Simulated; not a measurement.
Reactions of C3H4 (`C#CC`).

Calculated with an electronic-structure code (gas phase, PBE0-D4/def2-TZVP geometries, no zero-point term in ΔE). CBS: MP2 limit from def2 TZ/QZ plus the TZ coupled-cluster correction, frozen cores. This one scheme is used for every species. Functionals use def2-TZVPP. def2 core potentials past Kr. For Ge, Se, Sn outer-core shells are correlated without core-valence functions, which leaves a few kJ/mol of doubt a bond. Scalar relativity is left out up to krypton. Each species was taken in one conformer, which may not be the lowest.

```
                                                                reaction  ωB97X-V (kJ/mol)
`C#CC` + `C[O][Sn]([OH])([O]C)[O]C` → `C[O][Sn]([O]C)([O]C)[O]C` + `C#C`                83
                 `C#CC` + `BN[SiH2][SiH3]` → `BN(C)[SiH2][SiH3]` + `C#C`                54
                                        `C#CC` + H₂Se → `C#C[SeH]` + CH₄                19
                       `C#CC` + `[NH2][GeH3]` → `C#[C][GeH2][NH2]` + CH₄               -46
```

Q: Give the CCSD(T)/CBS values in the same order. (An estimate is asked.)

A: The calculation gave: 84, 50, 16, -52 kJ/mol.

Largest T1 diagnostic: 0.014, for `C[O][Sn]([OH])([O]C)[O]C`.

Wall-clock times of runs on species here: PBE0-D4/def2-TZVP vibrational analysis (9 runs), 1.7 s to 4.5 min each. They ran on 2 to 4 threads of various AMD EPYC and Arm Neoverse processors (where recorded). Some shared hosts; development build.
